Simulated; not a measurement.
Results of a calculation; reference values are marked as such.
Q: Ionisation of the mendelevium ion Md+, [Rn] 5f13 7s1, to [Rn] 5f13 as the strength of local exchange is varied. Code: a radial shooting solver on a logarithmic mesh with Libxc functionals. Model: Dirac Kohn-Sham, Slater X-alpha exchange (alpha = 2/3 is LDA exchange), no correlation, spin-unpolarised, spherical densities, finite nucleus; open shells are shared between the two j in proportion to 2j + 1; Fermi nuclear charge, rms radius 5.89 fm (estimated from 0.836 A^(1/3) + 0.57 fm).

| alpha | E(Md+) (hartree) | exchange (hartree) | IE (eV) | -e of the level emptied (eV) | <r> of it (bohr) |
|---|---|---|---|---|---|
| 0.667 | -35782.9515 | -543.6559 | 12.088 | 9.039 (7s1/2) | 3.485 |
| 0.842 | -35925.8946 | -689.2247 | 13.109 | 10.061 (7s1/2) | 3.354 |
| 0.892 | -35966.8472 | -731.0373 | 13.409 | 10.365 (7s1/2) | 3.318 |
| 0.919 | -35988.9822 | -753.6570 | 13.573 | 10.531 (7s1/2) | 3.299 |
| 0.962 | -36024.2642 | -789.7401 | 13.836 | 10.798 (7s1/2) | 3.269 |
| 0.978 | -36037.4017 | -803.1849 | 13.935 | 10.898 (7s1/2) | 3.259 |
| 1.024 | -36075.2002 | -841.8947 | 14.221 | 11.189 (7s1/2) | 3.228 |
| x | -35975.0437 | -739.4116 | 13.470 | 10.426 (7s1/2) | 3.311 |

Which alpha was used in the last row?

A: alpha = 0.902. NIST Atomic Spectra Database: 12.4 +/- 0.4 eV (semi-empirical). The Delta-SCF value meets it near alpha = 0.72. Spin polarisation and multiplet splitting are left out, so open shells lie too high by an amount that depends on their filling. Sharing an open shell by 2j + 1 raises it above the true ground level by a part of the spin-orbit splitting, which enters the differences from NIST.

Beside tabulated values, note that spin-unpolarised runs miss the spin-polarisation part of the exchange energy of open shells.

Time and hardware: 16 timed runs behind this took 0.14 to 0.15 s of wall time each (median 0.14 s), on one thread (processor not recorded).
